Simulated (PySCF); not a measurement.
All of these have the formula C7H8F2. Computed with PySCF, TDDFT CAM-B3LYP/def2-SVPD, vertical, gas phase, core orbitals frozen in the response. Geometries: GFN2-xTB; one conformer of each isolated species. Triplets are in the Tamm–Dancoff approximation.

A. `C=CCC(=C)C=C(F)F`
B. `C#CCC(=C)CC(F)F`
C. `C#C[C@@]1(F)CC[C@H]1CF`
D. `C[C@]1(F)C=CC(F)=CC1`

Lowest singlet levels (six at most, fewer where fewer were computed) with oscillator strengths:

1. 193 nm (f 0.016); 185 nm (f 0.046); 180 nm (f 0.011); 173 nm (f 0.231); 168 nm (f 0.011); 165 nm (f 0.023); T1 4.34 eV
2. 255 nm (f 0.114); 190 nm (f 0.002); 183 nm (f 0.002); 177 nm (f 0.006); 173 nm (f 0.011); 171 nm (f 0.056); T1 2.91 eV
3. 200 nm (f 0.000); 183 nm (f 0.002); 176 nm (f 0.001); 156 nm (f 0.070); 150 nm (f 0.001); 149 nm (f 0.057); T1 5.35 eV
4. 210 nm (f 0.499); 193 nm (f 0.073); 192 nm (f 0.001); 180 nm (f 0.055); 173 nm (f 0.019); 166 nm (f 0.027); T1 3.33 eV

Problem. Which spectrum belongs to which structure?

Solution. 1 = B, 2 = D, 3 = C, 4 = A.
- A: S1 at 5.90 eV, HOMO→LUMO (97%); Löwdin shares by element: HOMO carbon 78% or more (atoms not listed hold the other 22%); LUMO carbon 69% or more (atoms not listed hold the other 31%); HOMO -8.10 and LUMO 0.19 eV.
- B: S1 at 6.42 eV, HOMO→LUMO (33%), HOMO-1→LUMO (15%), HOMO-2→LUMO (8%); Löwdin shares by element: HOMO carbon 82% or more (atoms not listed hold the other 18%); LUMO carbon 56% or more, hydrogen 7% or more (atoms not listed hold the other 37%); HOMO -8.98 and LUMO 0.73 eV.
- C: S1 at 6.19 eV, HOMO→LUMO (79%); Löwdin shares by element: HOMO carbon 77% or more (atoms not listed hold the other 23%); LUMO carbon 58% or more, fluorine 10% or more (atoms not listed hold the other 32%); HOMO -9.57 and LUMO 1.02 eV.
- D: S1 at 4.85 eV, HOMO→LUMO (98%); Löwdin shares by element: HOMO carbon 74% or more (atoms not listed hold the other 26%); LUMO carbon 74% or more (atoms not listed hold the other 26%); HOMO -8.02 and LUMO -0.20 eV.

Cost: 4 timed runs behind this (TDDFT CAM-B3LYP/def2-SVPD; inputs of 17 atoms) needed 87 s to 2.3 min of wall time each, on one thread of various Arm Neoverse and Intel Xeon processors. The hosts were shared with other jobs, which can slow a run.
